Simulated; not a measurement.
Coupled-cluster diagnostics for Si₂W.

Geometry of the singlet (r2SCAN-D4/def2-TZVP):

Cartesian coordinates in Å:
```
W -0.837 -0.301 0.864
Si 0.764 1.139 0.247
Si 0.073 -0.838 -1.111
```

In the def2 sets W takes a core potential; there is no spin–orbit coupling. Correlated methods freeze 10 core orbitals; core or outer-core shells of W are correlated, in sets that lack core-valence functions. The structure comes from a short search, and lower isomers may exist.

Geometry of the charge 0 triplet (r2SCAN-D4/def2-TZVP):

Cartesian coordinates in Å:
```
W 0.227 0.752 -1.048
Si -1.278 -0.270 0.348
Si 1.052 -0.482 0.700
```

Geometry of the charge 0 quintet (r2SCAN-D4/def2-TZVP):

```xyz
3

W     1.361    0.313   -0.223
Si   -0.387   -1.145    0.516
Si   -0.974    0.832   -0.292
```

(1) Estimate the CCSD(T) correlation energy, the shares of MP2 and (T), T1 and the reference's ⟨S²⟩ for: charge 0, singlet, own geometry in def2-TZVPP; charge 0, singlet, own geometry in def2-TZVPD; charge 0, triplet, own geometry in def2-TZVPP; charge 0, quintet, own geometry in def2-TZVPP; charge 1, doublet, vertical in def2-TZVPP; charge -1, doublet, vertical in def2-TZVPD; and the rough time on 4 threads of Arm Neoverse V1 on a shared host.

Answers

(1) 
```
                          state       basis  correlation (eV)  MP2 share (%)  (T) share (%)     T1  ⟨S²⟩ (pure)  wall time                      remarks
charge 0, singlet, own geometry  def2-TZVPP           -19.633           99.0            7.7  0.049  0.00 (0.00)        9 s      restricted SCF unstable
charge 0, singlet, own geometry  def2-TZVPD           -17.413           99.2            7.7  0.049  0.00 (0.00)        6 s      restricted SCF unstable
charge 0, triplet, own geometry  def2-TZVPP           -18.278           91.7            7.3  0.080  3.27 (2.00)       14 s  large T1, spin-contaminated
charge 0, quintet, own geometry  def2-TZVPP           -17.100           91.3            6.9  0.062  6.81 (6.00)       22 s  large T1, spin-contaminated
    charge 1, doublet, vertical  def2-TZVPP           -17.193           90.6            7.2  0.085  2.71 (0.75)       22 s  large T1, spin-contaminated
   charge -1, doublet, vertical  def2-TZVPD           -17.000           87.3            7.8  0.111  3.23 (0.75)       11 s  large T1, spin-contaminated
```
Customary marks for T1 are 0.02 (closed shells), 0.045 (open shells) and about 0.05 (3d metals). T1 exceeds 0.02 in 6 of 6 rows and 0.045 in 6; the higher it lies, the less the single-reference result can be trusted.
